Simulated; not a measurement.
The gradient vanishes at this geometry of C2H4Ge (drawn as [CH]1=[CH][GeH2]1).

```xyz
7

C     -0.9555     0.0486    -0.3861
C      0.2094     0.1458    -0.9996
Ge     0.4706    -0.1226     0.8743
H     -2.0043     0.0798    -0.6568
H      0.5676     0.2944    -2.0115
H      0.8465     1.0562     1.7744
H      0.8656    -1.5021     1.4053
```
Charge 0, spin multiplicity 1.

### Question
Minimum or saddle, according to PBE0/def2-TZVP, restricted?

### Answer
Minimum. Harmonic wavenumbers (cm⁻¹): 476, 556, 563, 638, 640, 654, 861, 936, 948, 1089, 1583, 2173 (the lowest ones). The multiplicity was held at 1; other spin states were not compared, and one may lie lower.
